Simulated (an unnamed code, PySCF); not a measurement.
C2H9AlN, charge +1, singlet, geometry from GFN2-xTB (such geometries of metal compounds can be far from the true shape), with bond 7-6 at 2.4 times its length. Base run: CASSCF(2,4)/6-31G run with PySCF.

Input for PySCF:
```python
from pyscf import gto, scf, mcscf
import numpy

mol = gto.Mole()
mol.atom = '''
    Al    0.009341    0.346805    0.087516
    C     1.481213    0.987825   -1.044745
    H     2.447377    0.561796   -0.743883
    H     1.591418    2.077571   -1.003231
    H     1.328727    0.721910   -2.099664
    C    -1.448311    0.439855    1.401399
    H    -3.689316   -0.570049    0.447696
    H    -1.666976    1.469858    1.705801
    H    -1.212307   -0.115748    2.318477
    N    -0.038135   -1.667588   -0.416382
    H    -0.706438   -1.857158   -1.166346
    H    -0.316857   -2.262549    0.367333
    H     0.865217   -2.016177   -0.745473
'''
mol.basis = '6-31g'
mol.charge = 1
mol.spin = 0
mol.verbose = 4
mol.build()

mf = scf.RHF(mol)
mf.kernel()
mc = mcscf.CASSCF(mf, 4, 2)
mc.fix_spin_(ss=0.0)
mc.kernel()
occ = numpy.linalg.eigvalsh(mc.fcisolver.make_rdm1(mc.ci, mc.ncas, mc.nelecas))[::-1]
ss = mc.fcisolver.spin_square(mc.ci, mc.ncas, mc.nelecas)[0]
print('natural occupations', occ.round(4), ' <S^2>', round(ss, 4))
```

Programs used: unnamed code, PySCF; a row that names a program was run with it.

Each row names what was changed in the base input (with any setting that the change needs).

```
change                                                ΔE vs base (kcal/mol)  natural occupations  <S^2> of the state
----------------------------------------------------  ---------------------  -------------------  ------------------
base                                                                  0.000  1.46 0.54 0.00 0.00                0.00
code = unnamed                                                         0.004                    -                   -
fix_spin_ = off                                                       0.000  1.46 0.54 0.00 0.00                0.00
orbitals = fixed (CASCI); correction = SC-NEVPT2                        [?]                  [?]                0.00
active space = 4 electrons, 6 orbitals                                  [?]                  [?]                0.00
state_average = 2 states                                               8.59                    -                   -
correction = SC-NEVPT2                                               -199.1  1.46 0.54 0.00 0.00                0.00
code = unnamed; correction = SC-NEVPT2, all electrons                 -199.3                    -                   -
active space = 4 electrons, 5 orbitals                                  [?]                  [?]                0.00
conv_tol = 1e-5                                                       0.038  1.46 0.54 0.00 0.00                0.00
solver = newton                                                       0.000  1.46 0.54 0.00 0.00                0.00
```

**Question.** Some entries are withheld; supply them.

**Answer.** 
- orbitals = fixed (CASCI); correction = SC-NEVPT2, ΔE vs base (kcal/mol): -196.9
- orbitals = fixed (CASCI); correction = SC-NEVPT2, natural occupations: 1.54 0.46 0.00 0.00
- active space = 4 electrons, 6 orbitals, ΔE vs base (kcal/mol): -14.59
- active space = 4 electrons, 6 orbitals, natural occupations: 1.97 1.46 0.53 0.03 0.01 0.00
- active space = 4 electrons, 5 orbitals, ΔE vs base (kcal/mol): -13.76
- active space = 4 electrons, 5 orbitals, natural occupations: 1.97 1.46 0.53 0.03 0.01

Active orbitals are taken around the Fermi level unless the row says otherwise; CASSCF can end in different local minima, and two programs can end on different orbitals. State-averaged rows give the lowest state.

The unnamed code warned in this series: the state or the total is in doubt.
